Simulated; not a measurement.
Problem. Excited configurations of neutral hassium: one electron is placed in a higher orbital outside [Rn] 5f14 6d5 7s2. The ground configuration is [Rn] 5f14 6d6 7s2. All-electron calculation, scalar-relativistic Kohn-Sham, PBE, spin-polarised, spherical densities, finite nucleus; open shells are filled with parallel spins first (spin-orbit coupling, left out, can overturn this in heavy ions); Fermi nuclear charge, rms radius 5.97 fm (estimated from 0.836 A^(1/3) + 0.57 fm). Program: a radial shooting solver on a logarithmic mesh with Libxc functionals. Excitation = E - E(ground); binding = E(ion) - E, where the ion is the core of charge +1; n* = 1/sqrt(2 binding) in atomic units, and the quantum defect is n - n*.

outer orbital  excitation (eV)  binding (eV)     n*  quantum defect  eigenvalue (eV)  <r> (bohr)
7d                       6.275         1.678  2.848           4.152           -0.802       10.02
7f                       7.271         0.682  4.468           2.532           -0.406       27.75

Estimate the row for 7p.

Solution. excitation (eV) 2.942; binding (eV) 5.011; n* 1.648; quantum defect 5.352; eigenvalue (eV) -2.559; <r> (bohr) 4.218. The Delta-SCF ionisation energy is 7.953 eV (NIST Atomic Spectra Database: 7.6 eV, semi-empirical). Self-interaction in the functional shifts the binding energies and quantum defects, so they are the method's values and not measured ones. Open shells are spherical and high-spin; term and fine-structure splittings are not resolved. Spin-orbit splitting is averaged out at the scalar-relativistic level.

Cost: 5 timed runs behind this took 0.47 to 0.96 s of wall time each (median 0.5 s), on one thread of Arm Neoverse N1. The hosts were shared, so the times are rough.
